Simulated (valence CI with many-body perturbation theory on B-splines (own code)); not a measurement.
Te XLVII: what the settings do

Computed by relativistic CI+MBPT: four valence electrons over a frozen Dirac-Fock core [He], a basis of 6 s, 6 p, 5 d, 3 f, 1 g functions for each j, with the one-electron correlation potential Σ1, the two-electron term Σ2, the three-electron term Σ3, Breit, model QED; selected CI, second order for the rest, scaled by the run's own slope (own B-spline code, finite nucleus).

No measured spectrum was set against this ion. As an estimate, large intervals hold to a few tenths of a per cent, small ones and those within an open d or f shell to about a per cent.

The reference run has the lowest level (2s^2 2p1/2^2) J=0 and an ionisation energy of 8240.69 eV. Its largest variational space holds 9999 state functions.

Levels are named by their leading jj configuration (3d3/2^4 stands for four electrons in 3d with j = 3/2), which in mixed levels can hold well under half, so a name can repeat and another be missing. Letters in brackets count levels of one name in rising energy.

Changed runs:
A. selection threshold (hartree) 2e-08 → 1e-06
B. QED terms on → off
C. highest l with Σ1, explicit Σ2 and valence Breit (higher l get mean screening factors) 3 → 2
D. Davidson tolerance 2e-05 → 0.03 (bad on purpose)

Excitation energies of the reference run in cm⁻¹, and shifts in cm⁻¹:

```tsv
Level	Reference	A	B	C	D
(2s^2 2p1/2 2p3/2) J=1	2255960	-0.4	-4622	-51	0
(2s^2 2p1/2 2p3/2) J=2	2378700	-0.2	-4631	-19	0
(2s 2p1/2^2 2p3/2) J=2	3672560	-0.2	+37456	-47	0
(2s 2p1/2^2 2p3/2) J=1	4144810	-0.1	+37712	+30	0
(2s^2 2p3/2^2) J=2	4729620	-0.2	-8510	-39	0
(2s^2 2p3/2^2) J=0	5040200	0	-8242	+18	0
(2s 2p1/2 2p3/2^2) J=2 [a]	5814200	-0.2	+33132	-82	0
(2s 2p1/2 2p3/2^2) J=3	6084440	-0.6	+33139	-13	0
(2s 2p1/2 2p3/2^2) J=0	6367610	0	+33175	+33	0
(2s 2p1/2 2p3/2^2) J=1 [a]	6480220	-0.1	+33323	+1.5	0
(2s 2p1/2 2p3/2^2) J=2 [b]	6562580	-0.3	+33357	+45	0
(2s 2p1/2 2p3/2^2) J=1 [b]	6592120	-0.3	+33386	+57	+0.1
Ionisation energy (eV)	8240.69	0	-0.25	-0.016	0
```

Run times: 5 timed runs behind this needed 11 to 14 s of wall time each (median 12 s), on one thread of Intel Xeon Platinum 8259CL (Skylake/Cascade Lake). The hosts were shared, so the times are rough.
